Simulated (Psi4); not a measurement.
H6BP, singlet, at a GFN2-xTB geometry; PBE0/6-31G*, TDA in Psi4 1.11.

The Psi4 input:
```
memory 2 GB

molecule {
0 1
  B     0.45981719    1.06059716    0.72814062
  H     1.59393083    0.79080725    0.97315268
  H     0.33490338    2.00020334    0.00663664
  H    -0.24359546    1.09609815    1.68885992
  P    -0.18166544   -0.41902272   -0.28767517
  H     0.41388956   -0.76162515   -1.49216851
  H    -1.48827397   -0.44559527   -0.75128539
  H    -0.18495869   -1.69753335    0.24922903
symmetry c1
}

set basis 6-31g*
set puream true
set save_jk true
set tdscf_states [5]
set tdscf_tda true
set d_convergence 1e-8

energy('td-pbe0')
print_variables()
```

### Question
Predict the main parts of the log of this Psi4 run.

### Answer

```
   => Loading Basis Set <=

    Name: 6-31G*
    Role: ORBITAL
    Keyword: BASIS

         ---------------------------------------------------------
                                   SCF
               by Justin Turney, Rob Parrish, Andy Simmonett
                          and Daniel G. A. Smith
                              RKS Reference
         ---------------------------------------------------------

  ==> Geometry <==

    Molecular point group: c1
    Full point group: C1

    Geometry (in Angstrom), charge = 0, multiplicity = 1:

       Center              X                  Y                   Z               Mass
    ------------   -----------------  -----------------  -----------------  -----------------
         B           -0.850557595525     1.079809890281    -0.000000000407    11.009305360000
         H           -1.490474750499     0.961269924361     0.997740228694     1.007825032230
         H           -0.132914437871     2.030609303854    -0.000000001517     1.007825032230
         H           -1.490474750141     0.961269925991    -0.997740228101     1.007825032230
         P            0.328811179173    -0.417436237236     0.000000000100    30.973761998420
         H            1.235025848042    -0.604222660040     1.032836964657     1.007825032230
         H            1.235025848042    -0.604222660040    -1.032836963488     1.007825032230
         H           -0.170288305254    -1.711177363251     0.000000001115     1.007825032230

  Running in c1 symmetry.

  Rotational constants: A =      2.02774  B =      0.35981  C =      0.35981 [cm^-1]
  Rotational constants: A =  60790.16638  B =  10786.75051  C =  10786.75050 [MHz]
  Nuclear repulsion =   59.979853301624551

  Charge       = 0
  Multiplicity = 1
  Electrons    = 26
  Nalpha       = 13
  Nbeta        = 13

  ==> Algorithm <==

  SCF Algorithm Type is DF.
  DIIS enabled.
  MOM disabled.
  Fractional occupation disabled.
  Guess Type is SAD.
  Energy threshold   = 1.00e-06
  Density threshold  = 1.00e-08
  Integral threshold = 1.00e-12

  ==> Primary Basis <==

  Basis Set: 6-31G*
    Blend: 6-31G*
    Number of shells: 26
    Number of basis functions: 44
    Number of Cartesian functions: 46
    Spherical Harmonics?: true
    Max angular momentum: 2

  ==> DFT Potential <==

   => LibXC <=

    Version 7.1.2
    S. Lehtola, C. Steigemann, M. J. T. Oliveira, and M. A. L. Marques,  SoftwareX 7, 1–5 (2018) (10.1016/j.softx.2017.11.002)

   => Composite Functional: PBE0 <=

[...]
  @DF-RKS Final Energy:  -369.57777460752123
    Total Energy =                       -369.5777746075212349
[...]
     4        A->A (1 A)       0.31677         8.61964        -369.26101       0.0886          0.0055         -0.0000         -0.0000
     5        A->A (1 A)       0.32144         8.74670        -369.25634       0.0601          0.0309          0.0000          0.0000

Contributing excitations
Only contributions with abs(coeff) > 1.00e-01 will be printed:

Excited State    1 (1 A):   0.29169 au   156.21 nm f = 0.0000
  Sums of squares: Xssq =  1.000000e+00
     12a  ->  15a    -0.706182 (49.869%)
     13a  ->  14a     0.706416 (49.902%)

Excited State    2 (1 A):   0.29625 au   153.80 nm f = 0.0054
  Sums of squares: Xssq =  1.000000e+00
     11a  ->  15a     0.261136 ( 6.819%)
     12a  ->  15a    -0.675760 (45.665%)
     13a  ->  14a    -0.675517 (45.632%)

Excited State    3 (1 A):   0.29625 au   153.80 nm f = 0.0054
  Sums of squares: Xssq =  1.000000e+00
     11a  ->  14a     0.261141 ( 6.819%)
     12a  ->  14a     0.675629 (45.647%)
     13a  ->  15a    -0.675647 (45.650%)

Excited State    4 (1 A):   0.31677 au   143.84 nm f = 0.0886
  Sums of squares: Xssq =  1.000000e+00
     11a  ->  16a    -0.455036 (20.706%)
     11a  ->  17a     0.127740 ( 1.632%)
     12a  ->  14a    -0.618090 (38.204%)
     13a  ->  15a    -0.618087 (38.203%)

Excited State    5 (1 A):   0.32144 au   141.75 nm f = 0.0601
  Sums of squares: Xssq =  1.000000e+00
     11a  ->  15a     0.470079 (22.097%)
     12a  ->  15a     0.135025 ( 1.823%)
     13a  ->  14a     0.135020 ( 1.823%)
     13a  ->  16a    -0.844629 (71.340%)

******************************************************************************************
**********                               WARNING                                **********
**********       The names of excited state variables changed between 1.5       **********
**********     and 1.6. For a quick solution, remove the symmetry specifier     **********
**********   from the variable name. For full details, see 'Notes on Psivars'   **********
**********                        in the documentation.                         **********
******************************************************************************************

  Variable Map:
  ----------------------------------------------------------------------------
[...]
  Array Variable Map:
  ----------------------------------------------------------------------------
[...]
[...]
```
